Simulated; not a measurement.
Reactions of CH7NO3Zr, SMILES `C[NH][Zr]([OH])([OH])[OH]`.

Computed with an electronic-structure code on PBE0-D4/def2-TZVP structures; ΔE is electronic, products minus reactants. CCSD(T)/CBS adds triple-zeta CCSD(T) − MP2 to the extrapolated MP2 energy (def2 sets, frozen cores). This one scheme is used for every species. Functionals use def2-TZVPP. Elements past krypton have def2 core potentials. For Br, I, Zr outer-core shells are correlated without core-valence functions, which leaves a few kJ/mol of doubt a bond. Scalar relativity is left out up to krypton. One conformer a species, not always the lowest.

| reaction | ωB97M-V (kcal/mol) | MP2/CBS(def2) (kcal/mol) | ωB97X-V (kcal/mol) |
| --- | --- | --- | --- |
| `C[NH][Zr]([OH])([OH])[OH]` + H₂S → `[OH][Zr]([OH])([OH])[SH]` + CH₃NH₂ | -10.0 | -10.2 | -9.8 |
| `C[NH][Zr]([OH])([OH])[OH]` + HBr → `[OH][Zr]([OH])([OH])[Br]` + CH₃NH₂ | -28.2 | -28.7 | -28.2 |
| `C[NH][Zr]([OH])([OH])[OH]` + `BBr` → `[OH][Zr]([OH])([OH])[Br]` + `BNC` | -46.0 | -44.4 | -45.3 |
| `C[NH][Zr]([OH])([OH])[OH]` + HCl → `[OH][Zr]([OH])([OH])[Cl]` + CH₃NH₂ | -27.9 | -27.3 | -28.0 |
| `C[NH][Zr]([OH])([OH])[OH]` + `[SiH3]S` → `[OH][Zr]([OH])([OH])[SH]` + `CN[SiH3]` | -7.8 | -7.6 | -7.5 |
| `C[NH][Zr]([OH])([OH])[OH]` + HI → `[OH][Zr]([OH])([OH])[I]` + CH₃NH₂ | -25.6 | -27.8 | -25.5 |

(1) Give the CCSD(T)/CBS values in the same order. (An estimate is asked.)

Largest T1 diagnostic: 0.017, for `[OH][Zr]([OH])([OH])[SH]`.

Answers

(1) The program gave: -9.7, -27.9, -44.1, -26.9, -7.3, -25.8 kcal/mol.

Wall times of runs on species here (2 to 13 atoms): PBE0-D4/def2-TZVPP single point (14 runs), 0.2 to 5.5 s each; B97M-V/def2-TZVPP single point (14 runs), 0.55 to 16 s each; PBE0-D4/def2-TZVP relaxation (14 runs), 0.6 s to 2.1 min each; PBE0-D4/def2-TZVP vibrational analysis (14 runs), 1.5 s to 2.9 min each. They ran on 2 to 8 threads of various AMD EPYC and Arm Neoverse processors (where recorded). Some hosts were shared, and the program was a development build.
